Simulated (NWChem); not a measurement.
```json
[
 {"": "A", "SMILES": "[Cs][Br]", "formula": "CsBr", "geometry optimised at": "PBE0-D3(BJ)/def2-TZVP"},
 {"": "B", "SMILES": "Br", "formula": "HBr", "geometry optimised at": "PBE0/def2-SVP"},
 {"": "C", "SMILES": "[O]=[Pb]", "formula": "PbO, singlet", "geometry optimised at": "PBE0-D3(BJ)/def2-TZVP"},
 {"": "D", "SMILES": "[Ca]=[O]", "formula": "CaO", "geometry optimised at": "B3LYP/6-31G* (spherical d)"}
]
```

Q: Rank by dipole moment, lowest first, as NWChem gives it at PBE0/def2-SVP; def2 core potentials past Kr.

A: B (1.08 D), C (4.27 D), D (9.22 D), A (10.66 D)
